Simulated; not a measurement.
Reaction (formal exchange of groups at the Si–S bond): `C#C[SiH2]S[SiH3]` + `BCO` → `OCB[SiH3]` + `C#C[SiH2]S`

Gas-phase electronic energies from the program, PBE0-D4/def2-TZVP geometries. CCSD(T)/CBS adds triple-zeta CCSD(T) − MP2 to the extrapolated MP2 energy (def2 sets, frozen cores). DFT in def2-TZVPP. B3LYP here is the variant with VWN-RPA as its local correlation; programs differ in this. Each species was taken in one conformer, which may not be the lowest. Close contacts that the SMILES don't draw, and that count in the energies: O···B 1.68 Å in `BCO`.

```
             level  ΔE (kcal/mol)  difference from CCSD(T)/CBS
            PBE-D4           19.3                         -0.7
         r2SCAN-D4           20.2                          0.2
           PBE0-D4           19.3                         -0.7
           ωB97M-V           20.8                          0.8
            B2PLYP           18.9                         -1.1
               PBE           18.1                         -1.9
              PBE0           18.2                         -1.8
             B3LYP           16.1                         -3.9
     HF/def2-TZVPP           12.8                         -7.2
    MP2/def2-TZVPP           23.8                          3.8
SCS-MP2/def2-TZVPP           21.8                          1.8
   CCSD/def2-TZVPP           18.3                         -1.7
    MP2/def2-QZVPP           23.8                          3.8
SCS-MP2/def2-QZVPP           21.7                          1.7
      HF/CBS(def2)           12.7                         -7.3
    CCSD/CBS(def2)           18.4                         -1.6
       CCSD(T)/CBS           20.0                            0
```

Largest T1 diagnostic among the species: 0.012.

In def2-TZVPP, CCSD(T) changes the Hartree–Fock value by +7.2 kcal/mol (the triples alone add +1.6 kcal/mol) and MP2 changes it by +11.0 kcal/mol. The D4 term adds +2.1 kcal/mol with B3LYP and +1.1 kcal/mol with PBE0; it sums over pairs of atoms, weighted by their polarisabilities, and B3LYP, whose exchange is more repulsive, gets the larger term.

CCSD(T)/CBS has its own doubt, a few kJ/mol and more with outer-core shells, so smaller differences from it don't rank the levels.

Wall times of runs on species here (8 to 11 atoms): PBE-D4/def2-TZVPP single point (4 runs), 1.5 to 3.6 s each on 2 to 4 threads; r2SCAN-D4/def2-TZVPP single point (4 runs), 2.8 to 6.5 s each on 2 to 4 threads; B97M-V/def2-TZVPP single point (3 runs), 6 to 13 s each on 2 threads; MP2/def2-QZVPP single point (4 runs), 10 to 29 s each on 2 to 4 threads; PBE0-D4/def2-TZVP relaxation (4 runs), 16 to 64 s each on 2 to 4 threads; PBE0-D4/def2-TZVP vibrational analysis (3 runs), 49 s to 3.1 min each on 2 threads. They ran on Arm Neoverse V1 or Arm Neoverse V2. The hosts were shared, so the times are rough. The program was a development build.
